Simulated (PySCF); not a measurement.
Isomers of C3H9NO3Si2, one GFN2-xTB conformer each. Single-point energies are computed at PBE0/pcSseg-1 (PySCF, gas phase, no added dispersion term), electronic only.

Question: Rank them by PBE0/pcSseg-1 energy, lowest first (kcal/mol).
A. `[NH2:1][C:2](=[O:3])[Si@@H:4]1[CH2:5][C@H:6]1[SiH:7]([OH:8])[OH:9]` with H–N1–C2–O3 -1° and -179°, N1–C2–Si4–C5 31°, C5–C6–Si7–O8 167°, C6–Si7–O8–H 156°, C6–Si7–O9–H 57°
B. `[CH2:1]=[N:2][CH2:3][SiH2:4][Si@H:5]([OH:6])[C:7](=[O:8])[OH:9]` with C1–N2–C3–Si4 -112°, N2–C3–Si4–Si5 -45°, C3–Si4–Si5–O6 10°, Si4–Si5–O6–H 12°, Si4–Si5–C7–O8 55°
C. `[NH2:1][Si@@H:2]([SiH3:3])[C:4](=[O:5])[CH2:6][O:7][CH:8]=[O:9]` with H–N1–Si2–Si3 -40° and -177°, N1–Si2–C4–O5 -22°, Si2–C4–C6–O7 -38°, C4–C6–O7–C8 80°, C6–O7–C8–O9 -3°
D. `[CH:1]#[C:2][Si:3]([OH:4])([OH:5])[O:6][SiH2:7][NH:8][CH3:9]` with C2–Si3–O4–H 84°, C2–Si3–O5–H 68°, C2–Si3–O6–Si7 126°, Si3–O6–Si7–N8 -166°, O6–Si7–N8–C9 -176°
E. `[CH3:1]/[C:2]([CH:3]=[O:4])=[N:5]/[Si@H:6]([OH:7])[O:8][SiH3:9]` with C1–C2–C3–O4 -171°, C2–N5–Si6–O7 -74°, N5–Si6–O7–H 74°, N5–Si6–O8–Si9 110°

Answer: D (0.0), E (16.9), A (37.0), B (67.7), C (83.2).

As drawn, the lowest has a C≡C bond, an O–H bond and an Si–O bond, which the highest lacks; the highest has a C=O bond, a C(=O)–O unit and an Si–Si bond, which the lowest lacks. GFN2-xTB itself gives, in the same order: 0.0, 2.1, 73.0, 90.3, 104.8. Both levels put the same isomer lowest; measured from each level's own lowest isomer, the values differ by up to 36.0 kcal/mol (NC(=O)[Si@@H]1C[C@H]1[SiH](O)O: 73.0 against 37.0).

Q: Which frontier levels, dipoles and rotational constants go with these structures?

A: 
```tsv
SMILES	HOMO (eV, PBE0/pcSseg-1)	LUMO (eV)	dipole (D)	A, B, C (MHz)
C#C[Si](O)(O)O[SiH2]NC	-6.60	0.27	1.67	1990, 593.6, 527.4
C/C(C=O)=N/[Si@H](O)O[SiH3]	-7.21	-2.86	4.14	2295, 638.3, 533.1
NC(=O)[Si@@H]1C[C@H]1[SiH](O)O	-7.03	-0.60	4.30	2654, 516.3, 492.2
C=NC[SiH2][Si@H](O)C(=O)O	-7.43	-0.95	3.48	2288, 618.4, 572.5
N[Si@@H]([SiH3])C(=O)COC=O	-6.72	-1.42	1.87	1339, 1021, 727.5
```

Timing: 5 timed runs behind this (PBE0/pcSseg-1 NMR shielding; inputs of 18 atoms) took 44 to 91 s of wall time each (median 77 s), on one thread of Arm Neoverse N1 or Arm Neoverse V1. The hosts were shared, so the times are rough.
